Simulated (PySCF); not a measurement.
A series of related molecules.

All values: PBE0/pcSseg-1 (PySCF) at GFN2-xTB geometries, gas phase, one conformer each.

(1) Rank by the lowest Hirshfeld charge on any atom, lowest value first.
A. `C[C@@H](N[SiH3])C1[C@H](F)[C@H]1F`
B. `C[C@@H](O[SiH3])[C@@H]1[C@H](F)[C@@H]1F`
C. `C[C@@H](C(N)=O)C1[C@@H](F)[C@@H]1F`
D. `F[C@H]1[C@@H]([C@H](C)/C=N/C)[C@H]1F`
E. `CCC1[C@@H](F)[C@@H]1F`
F. `C[C@@H](C[SiH3])C1[C@H](F)[C@H]1F`

(2) Rank by LUMO energy, lowest first.
A. `F[C@H]1[C@@H](F)[C@@H]1[C@@H](C(=C)C)C`
B. `[C@@H](CC)([C@@H]1[C@H](F)[C@@H]1F)C`
C. `[C@@H]1([C@@H]([C@@H](C)O[SiH3])[C@H]1F)F`
D. `NC(=O)[C@H](C)C1[C@@H](F)[C@@H]1F`
E. `C/N=C/[C@@H](C)[C@@H]1[C@H](F)[C@@H]1F`
F. `C[C@@H](CF)[C@H]1[C@H](F)[C@@H]1F`

(3) Rank by the highest IAO charge on any atom, highest value first.
A. `C1([C@@H](C)N[SiH3])[C@H](F)[C@H]1F`
B. `CC[C@@H](C)[C@@H]1[C@H](F)[C@@H]1F`
C. `C[C@@H](C(N)=O)C1[C@@H](F)[C@@H]1F`
D. `C[C@@H](O[SiH3])[C@@H]1[C@H](F)[C@@H]1F`
E. `C/N=C/[C@@H](C)[C@@H]1[C@H](F)[C@@H]1F`
F. `C1([C@@H](C)C[SiH3])[C@@H]([C@H]1F)F`

Results:

(1) C (-0.272 e), A (-0.241 e), B (-0.219 e), F (-0.156 e), D (-0.138 e), E (-0.116 e).

(2) E (0.08 eV), A (0.34 eV), C (0.47 eV), D (0.61 eV), B (0.91 eV), F (1.12 eV).

(3) D (+0.872 e), A (+0.732 e), F (+0.592 e), C (+0.442 e), E (+0.166 e), B (+0.150 e).

All values together:

```
                                 SMILES                          change     formula  μ (D)  HOMO (eV)  LUMO (eV)  lowest IAO charge (e)  highest IAO charge (e)  lowest Hirshfeld charge (e)  highest Hirshfeld charge (e)
                  CCC1[C@@H](F)[C@@H]1F                          parent      C5H8F2   1.42      -7.98       1.14             -0.417 (C)              +0.160 (H)                   -0.116 (C)                    +0.058 (H)
      C[C@@H](N[SiH3])C1[C@H](F)[C@H]1F       H on C replaced by NHSiH3  C5H11F2NSi   0.46      -6.89       0.60             -0.678 (N)             +0.732 (Si)                   -0.241 (N)                   +0.339 (Si)
      C[C@@H](CF)[C@H]1[C@H](F)[C@@H]1F         H on C replaced by CH2F      C6H9F3   3.45      -7.97       1.12             -0.422 (C)              +0.165 (H)                 -0.114 (C/F)                    +0.055 (H)
  C=C(C)[C@@H](C)[C@H]1[C@H](F)[C@@H]1F  H on C replaced by isopropenyl     C8H12F2   2.60      -7.36       0.34             -0.426 (C)              +0.165 (H)                   -0.119 (C)                    +0.055 (H)
     COC[C@@H](C)[C@H]1[C@H](F)[C@@H]1F      H on C replaced by CH2OCH3    C7H12F2O   3.62      -7.46       1.29             -0.420 (C)              +0.162 (H)                   -0.131 (O)                    +0.053 (H)
      C[C@@H](C[SiH3])C1[C@H](F)[C@H]1F      H on C replaced by CH2SiH3   C6H12F2Si   1.06      -7.95       0.83             -0.532 (C)             +0.592 (Si)                   -0.156 (C)                   +0.315 (Si)
 C/N=C/[C@@H](C)[C@@H]1[C@H](F)[C@@H]1F       H on C replaced by CH=NMe    C7H11F2N   2.24      -7.22       0.08             -0.415 (C)              +0.166 (H)                   -0.138 (N)                    +0.056 (H)
     C[C@@H](Cl)[C@@H]1[C@H](F)[C@@H]1F           H on C replaced by Cl    C5H7ClF2   2.93      -8.25       0.38             -0.420 (C)              +0.173 (H)                   -0.124 (C)                    +0.060 (H)
     CC[C@@H](C)[C@@H]1[C@H](F)[C@@H]1F         H on C replaced by C2H5     C7H12F2   2.48      -7.95       0.91             -0.417 (C)              +0.150 (H)                   -0.122 (C)                    +0.054 (H)
     C[C@@H](C(N)=O)C1[C@@H](F)[C@@H]1F        H on C replaced by CONH2    C6H9F2NO   4.15      -7.52       0.61             -0.506 (O)              +0.442 (C)                   -0.272 (O)                    +0.178 (C)
C[C@@H](O[SiH3])[C@@H]1[C@H](F)[C@@H]1F        H on C replaced by OSiH3  C5H10F2OSi   1.83      -7.96       0.47             -0.647 (O)             +0.872 (Si)                   -0.219 (O)                   +0.378 (Si)
```

Conformers: `[CH3:1][CH2:2][CH:3]1[C@@H:4]([F:5])[C@@H:6]1[F:7]` with C1–C2–C3–C4 84°; `[CH3:1][C@@H:2]([NH:3][SiH3:4])[CH:5]1[C@H:6]([F:7])[C@H:8]1[F:9]` with C1–C2–N3–Si4 44°, C1–C2–C5–C6 88°; `[CH3:1][C@@H:2]([CH2:3][F:4])[C@H:5]1[C@H:6]([F:7])[C@@H:8]1[F:9]` with C1–C2–C3–F4 -168°, C1–C2–C5–C6 94°; `[CH2:1]=[C:2]([CH3:3])[C@@H:4]([CH3:5])[C@H:6]1[C@H:7]([F:8])[C@@H:9]1[F:10]` with C1–C2–C4–C5 105°, C2–C4–C6–C7 68°; `[CH3:1][O:2][CH2:3][C@@H:4]([CH3:5])[C@H:6]1[C@H:7]([F:8])[C@@H:9]1[F:10]` with C1–O2–C3–C4 175°, O2–C3–C4–C5 167°, C3–C4–C6–C7 73°; `[CH3:1][C@@H:2]([CH2:3][SiH3:4])[CH:5]1[C@H:6]([F:7])[C@H:8]1[F:9]` with C1–C2–C3–Si4 -63°, C1–C2–C5–C6 83°; `[CH3:1]/[N:2]=[CH:3]/[C@@H:4]([CH3:5])[C@@H:6]1[C@H:7]([F:8])[C@@H:9]1[F:10]` with N2–C3–C4–C5 -115°, C3–C4–C6–C7 158°; `[CH3:1][C@@H:2]([Cl:3])[C@@H:4]1[C@H:5]([F:6])[C@@H:7]1[F:8]` with C1–C2–C4–C5 149°; `[CH3:1][CH2:2][C@@H:3]([CH3:4])[C@@H:5]1[C@H:6]([F:7])[C@@H:8]1[F:9]` with C1–C2–C3–C4 176°, C2–C3–C5–C6 165°; `[CH3:1][C@@H:2]([C:3]([NH2:4])=[O:5])[CH:6]1[C@@H:7]([F:8])[C@@H:9]1[F:10]` with C1–C2–C3–N4 -124°, C2–C3–N4–H -16° and -175°, C1–C2–C6–C7 -159°; `[CH3:1][C@@H:2]([O:3][SiH3:4])[C@@H:5]1[C@H:6]([F:7])[C@@H:8]1[F:9]` with C1–C2–O3–Si4 -117°, C1–C2–C5–C6 151°.

Question: Give the shifts from the parent, `CCC1[C@@H](F)[C@@H]1F`.

Answer: 
| SMILES | change in μ (D) | change in HOMO (eV) | change in LUMO (eV) |
| --- | --- | --- | --- |
| C[C@@H](N[SiH3])C1[C@H](F)[C@H]1F | -0.96 | +1.09 | -0.54 |
| C[C@@H](CF)[C@H]1[C@H](F)[C@@H]1F | +2.03 | +0.01 | -0.02 |
| C=C(C)[C@@H](C)[C@H]1[C@H](F)[C@@H]1F | +1.18 | +0.62 | -0.80 |
| COC[C@@H](C)[C@H]1[C@H](F)[C@@H]1F | +2.20 | +0.52 | +0.15 |
| C[C@@H](C[SiH3])C1[C@H](F)[C@H]1F | -0.36 | +0.03 | -0.31 |
| C/N=C/[C@@H](C)[C@@H]1[C@H](F)[C@@H]1F | +0.82 | +0.76 | -1.06 |
| C[C@@H](Cl)[C@@H]1[C@H](F)[C@@H]1F | +1.51 | -0.27 | -0.76 |
| CC[C@@H](C)[C@@H]1[C@H](F)[C@@H]1F | +1.06 | +0.03 | -0.23 |
| C[C@@H](C(N)=O)C1[C@@H](F)[C@@H]1F | +2.73 | +0.46 | -0.53 |
| C[C@@H](O[SiH3])[C@@H]1[C@H](F)[C@@H]1F | +0.41 | +0.02 | -0.67 |

Time and hardware: 11 timed runs behind this (PBE0/pcSseg-1 NMR shielding; inputs of 15 to 22 atoms) needed 33 s to 1.7 min of wall time each (median 72 s), on one thread of various Arm Neoverse and Intel Xeon processors. The hosts were shared with other jobs, which can slow a run.
